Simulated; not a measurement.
Reaction (cleavage of the Al–Si bond): `C[SiH2][AlH][CH2]O` + HCl → `O[CH2][AlH][Cl]` + `C[SiH3]`

Isolated molecules relaxed with PBE0-D4/def2-TZVP; ΔE leaves out vibrations. CBS: MP2 limit from def2 TZ/QZ plus the TZ coupled-cluster correction, frozen cores. This one scheme is used for every species. DFT in def2-TZVPP. B3LYP here is the variant with VWN-RPA as its local correlation; programs differ in this. Each species was taken in one conformer, which may not be the lowest.

**Question.** Is it downhill or uphill in electronic energy at CCSD(T)/CBS, and by how much? (Best estimate.)

**Answer.** Computed: Downhill: ΔE = -168.1 kJ/mol.

**Question.** What do these levels give: PBE0-D4, B3LYP-D4, ωB97X-V, ωB97M-V, B2PLYP, PBE, PBE0, HF/def2-TZVPP, CCSD/def2-TZVPP, CCSD(T)/def2-TZVPP, HF/def2-QZVPP, HF/CBS(def2)? (An estimate is asked.)

**Answer.** The program gave: PBE0-D4 -158.5, B3LYP-D4 -168.5, ωB97X-V -168.0, ωB97M-V -174.8, B2PLYP -174.5, PBE -156.7, PBE0 -161.5, HF/def2-TZVPP -186.1, CCSD/def2-TZVPP -166.2, CCSD(T)/def2-TZVPP -164.5, HF/def2-QZVPP -186.9, HF/CBS(def2) -187.0 kJ/mol.

Largest T1 diagnostic among the species: 0.011.

In def2-TZVPP, CCSD(T) changes the Hartree–Fock value by +21.6 kJ/mol (the triples alone add +1.7 kJ/mol) and MP2 changes it by +10.8 kJ/mol. From PBE to PBE0 (25 % exact exchange), in def2-TZVPP and without D4, ΔE moves by −4.8 kJ/mol.

Wall times of runs on species here (2 to 14 atoms): CCSD(T)/def2-QZVPP single point, 0.95 s on 2 threads; MP2/def2-QZVPP single point (2 runs), 15 to 45 s each on 2 to 4 threads. They ran on Arm Neoverse V1 or Intel Xeon at 2.6 GHz (where recorded). Some hosts were shared, and the program was a development build.
